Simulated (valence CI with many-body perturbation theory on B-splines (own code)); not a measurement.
# Rg29+: calculated level list

Level of theory: valence CI with perturbative core correlation (CI+MBPT): four valence electrons over a frozen Dirac-Fock core [Xe] 4f14 5d10, a basis of 8 s, 8 p, 9 d, 9 f, 6 g, 3 h, 2 i functions for each j, with the one-electron correlation potential Σ1 (screened to all orders), the two-electron term Σ2, the three-electron term Σ3, Breit, model QED; selected single and double excitations, second order for the rest, scaled by the run's own slope (own B-spline code, finite nucleus).

The last digits are not significant, and no measured levels were compared; by estimate large intervals hold to a few tenths of a per cent, small ones and those within an open d or f shell to about a per cent. Core correlation moves these levels by up to 21000 cm⁻¹, and in measured spectra 5 to 20 % of such shifts remained as error; rates that hang on mixing are uncertain with them. The start configuration was taken from a lighter ion of the sequence.

Levels 46 to 67 of 67, with energies above the lowest level, (5f5/2^4) J=4. "Leading %" is the weight of the configuration and term that name the level; weights of strongly mixed levels are sums over their largest components and can fall short. In the jj column 3d3/2^4 stands for four electrons in 3d with j = 3/2. Lifetimes count E1, E2, E3, M1 and M2 decay at the calculated energies, and are blank where another channel may lead or the interval is too uncertain; long ones can be off by a factor of two.

```csv
No.,Configuration,Term,J,E (cm⁻¹),Leading %,Second component,Lifetime,g,Leading jj
46,5f4,3G,3,133540,46,27 % 5f4 5F,74.5 μs,0.959,5f5/2^2 5f7/2^2 (96 %)
47,5f3 6s,3G°,3,133810,40,13 % 5f3 6s 3F°,5.91 μs,1.017,5f5/2^2 5f7/2 6s (93 %)
48,5f3 6s,5G°,4,135430,56,15 % 5f3 6s 3G°,13.5 μs,1.134,5f5/2^2 5f7/2 6s (93 %)
49,5f4,3P,1,137500,62,24 % 5f4 5F,52.7 μs,1.018,5f5/2^2 5f7/2^2 (97 %)
50,5f3 6s,3K°,8,138140,44,22 % 5f3 6s 5I°,42.0 μs,1.112,5f5/2^2 5f7/2 6s (86 %)
51,5f2 6s2,3F,2,138630,29,23 % 5f4 1D,17.2 μs,0.900,5f5/2^2 5f7/2^2 (54 %)
52,5f3 6s,5D°,0,139710,69,31 % 5f3 6s 3P°,13.8 μs,,5f5/2^2 5f7/2 6s (100 %)
53,5f4,5S,2,140430,24,15 % 5f4 3F,30.2 μs,1.241,5f5/2^2 5f7/2^2 (65 %)
54,5f3 6s,5G°,3,140760,23,21 % 5f3 6s 3G°,7.10 μs,1.049,5f5/2^2 5f7/2 6s (92 %)
55,5f4,3M,9,142260,72,28 % 5f4 3L,280 μs,1.036,5f5/2^2 5f7/2^2 (100 %)
56,5f4,3F,4,143190,45,15 % 5f4 5F,112 μs,1.193,5f5/2^2 5f7/2^2 (93 %)
57,5f4,3L,8,143620,62,33 % 5f4 1L,522 μs,1.013,5f5/2^2 5f7/2^2 (97 %)
58,5f3 6s,5D°,2,144290,44,28 % 5f3 6s 3F°,11.5 μs,1.143,5f5/2^2 5f7/2 6s (98 %)
59,5f3 6s,3L°,7,144660,51,28 % 5f3 6s 1K°,31.7 μs,0.952,5f5/2^2 5f7/2 6s (97 %)
60,5f4,3P,0,145400,90,9 % 5f4 5D,134 μs,,5f5/2^2 5f7/2^2 (98 %)
61,5f4,3H,5,146130,44,20 % 5f4 3I,48.7 μs,1.048,5f5/2^2 5f7/2^2 (89 %)
62,5f3 6s,5D°,1,146440,40,23 % 5f3 6s 1P°,7.78 μs,1.296,5f5/2^2 5f7/2 6s (98 %)
63,5f4,3I,6,148070,52,29 % 5f4 3H,160 μs,1.038,5f5/2^2 5f7/2^2 (96 %)
64,5f3 6s,3H°,6,148250,41,21 % 5f3 6s 5G°,19.1 μs,1.138,5f5/2^2 5f7/2 6s (92 %)
65,5f3 6s,3H°,5,148730,33,26 % 5f3 6s 3I°,12.7 μs,1.070,5f5/2^2 5f7/2 6s (89 %)
66,5f4,3F,2,149870,34,20 % 5f4 5G,25.5 μs,0.725,5f5/2^2 5f7/2^2 (71 %)
67,5f3 6s,3G°,3,151620,48,24 % 5f3 6s 5D°,6.05 μs,1.042,5f5/2^2 5f7/2 6s (98 %)
```

Where two levels of one J and parity lie close, their mixing, g and order are uncertain.

Timing: the calculation behind this took 7.8 min on one thread of Intel Xeon at 2.3 GHz. The host was shared with other jobs.
